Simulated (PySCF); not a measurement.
Highest harmonic wavenumber (cm⁻¹) of eight boron compounds: PBE-D3(BJ) beside PBE0-D3(BJ), computed with PySCF for isolated molecules in the bases named; differences from unrounded values. The eight are the first of their class met in an unordered collection, after screening for sound electronic states; none was chosen by its value. Each level has its own optimised geometry.

```
molecule                                            basis  PBE0-D3(BJ)
----------------------------------------------  ---------  -----------
boron monoxide dimer (B2O2), SMILES O=BB=O      def2-TZVP         2158
C2H7BO3, SMILES O[C@H](B(O)O)C                   def2-SVP         3897
C₄H₈BN, SMILES C1B([C@H](C)N=1)C                 def2-SVP         3186
C₂H₉BN₂O, SMILES CCNB(N)O                        def2-SVP         3954
B(F)(NCO)2 (C2BFN2O2), SMILES C(=O)=NB(F)N=C=O   def2-SVP         2548
B(Me)(NCO)2 (C3H3BN2O2), SMILES CB(N=C=O)N=C=O   def2-SVP         3184
B(Br)(Me)(vinyl) (C3H6BBr), SMILES C=CB(C)Br     def2-SVP         3248
C2H6BFO2, SMILES C(F)B(O)OC                      def2-SVP         3855
```

Estimate the PBE-D3(BJ) values and say how PBE-D3(BJ) differs from PBE0-D3(BJ) over the set. (An estimate is asked for; the answer gives what the named calculation found.)


```csv
molecule,PBE-D3(BJ),difference
"boron monoxide dimer (B2O2), SMILES O=BB=O",2059,-99
"C2H7BO3, SMILES O[C@H](B(O)O)C",3725,-172
"C₄H₈BN, SMILES C1B([C@H](C)N=1)C",3089,-97
"C₂H₉BN₂O, SMILES CCNB(N)O",3781,-173
"B(F)(NCO)2 (C2BFN2O2), SMILES C(=O)=NB(F)N=C=O",2454,-94
"B(Me)(NCO)2 (C3H3BN2O2), SMILES CB(N=C=O)N=C=O",3092,-92
"B(Br)(Me)(vinyl) (C3H6BBr), SMILES C=CB(C)Br",3150,-98
"C2H6BFO2, SMILES C(F)B(O)OC",3663,-192
```
PBE-D3(BJ) lies below PBE0-D3(BJ) in 8 and above it in 0 of the eight; the mean signed difference is -127 and the largest -192 cm⁻¹.
